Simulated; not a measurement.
Reaction (ligand exchange at a B–C bond): `CCBCN` + NH₃ → `NBCN` + `CC`

Computed with an electronic-structure code on PBE0-D4/def2-TZVP structures; ΔE is electronic, products minus reactants. CCSD(T)/CBS adds triple-zeta CCSD(T) − MP2 to the extrapolated MP2 energy (def2 sets, frozen cores). This one scheme is used for every species. Functionals use def2-TZVPP. Each species was taken in one conformer, which may not be the lowest.

`CCBCN`:

```xyz
15

C    -1.651    0.334    1.130
C    -0.241   -0.129    1.467
B     0.805   -0.253    0.316
C     0.475    0.059   -1.171
N     1.607    0.127   -2.077
H    -2.134   -0.340    0.417
H    -1.648    1.330    0.679
H    -2.289    0.381    2.017
H    -0.263   -1.095    1.992
H     0.215    0.538    2.216
H     1.905   -0.656    0.599
H    -0.274   -0.723   -1.429
H    -0.103    0.992   -1.229
H     2.269   -0.612   -1.883
H     1.327    0.046   -3.045
```

NH₃:

Z-matrix (Å, degrees):
```
N
H 1 1.013
H 1 1.013 2 107.1
H 1 1.013 2 107.1 3 -114.5
```

`NBCN`:

Cartesian coordinates in Å:
```
N 1.732 0.063 0.858
B 0.825 -0.065 -0.190
C -0.693 0.311 0.005
N -1.563 -0.249 -1.024
H 1.475 0.371 1.781
H 2.714 -0.127 0.757
H 1.240 -0.454 -1.246
H -0.742 1.408 -0.070
H -1.012 0.079 1.037
H -1.437 -1.250 -1.097
H -2.539 -0.087 -0.810
```

`CC`:

Cartesian coordinates in Å:
```
C 0.212 0.440 -0.581
C -0.212 -0.440 0.581
H -0.259 1.424 -0.529
H 1.294 0.594 -0.591
H -0.065 -0.006 -1.540
H 0.259 -1.424 0.529
H -1.294 -0.594 0.591
H 0.065 0.006 1.540
```

```tsv
level	ΔE (kJ/mol)	difference from CCSD(T)/CBS
PBE-D4	-131.8	-1.1
ωB97X-V	-132.1	-1.4
HF/def2-TZVPP	-140.9	-10.2
MP2/def2-TZVPP	-134.0	-3.3
CCSD/def2-TZVPP	-134.0	-3.3
CCSD(T)/def2-TZVPP	-133.7	-3.0
MP2/def2-QZVPP	-132.1	-1.4
HF/CBS(def2)	-140.2	-9.5
MP2/CBS(def2)	-131.1	-0.4
CCSD/CBS(def2)	-131.1	-0.4
CCSD(T)/CBS	-130.7	0
```

Largest T1 diagnostic among the species: 0.011.

In def2-TZVPP, CCSD(T) changes the Hartree–Fock value by +7.2 kJ/mol (the triples alone add +0.4 kJ/mol) and MP2 changes it by +6.9 kJ/mol. The D4 term adds +5.3 kJ/mol with B3LYP and +3.2 kJ/mol with PBE0; it sums over pairs of atoms, weighted by their polarisabilities, and B3LYP, whose exchange is more repulsive, gets the larger term.

B3LYP here is the variant with VWN-RPA as its local correlation; programs differ in this.

CCSD(T)/CBS has its own doubt, a few kJ/mol and more with outer-core shells, so smaller differences from it don't rank the levels.

Wall-clock times of runs on species here (4 to 15 atoms): PBE0-D4/def2-TZVPP single point (4 runs), 0.46 to 3.7 s each on 2 to 4 threads; PBE-D4/def2-TZVPP single point (4 runs), 0.75 to 3.5 s each on 2 to 4 threads; PBE0-D4/def2-TZVP vibrational analysis (3 runs), 7.5 s to 2.8 min each on 2 threads; PBE0-D4/def2-TZVP relaxation (4 runs), 2.4 to 65 s each on 2 to 4 threads; CCSD(T)/def2-TZVPP single point (4 runs), 1.6 s to 16 min each on 2 to 4 threads; CCSD(T)/def2-QZVPP single point (2 runs), 10 s to 4.8 min each on 2 threads. They ran on various AMD EPYC, Arm Neoverse and Intel Xeon processors (where recorded). Some hosts were shared with other jobs. The program was a development build.
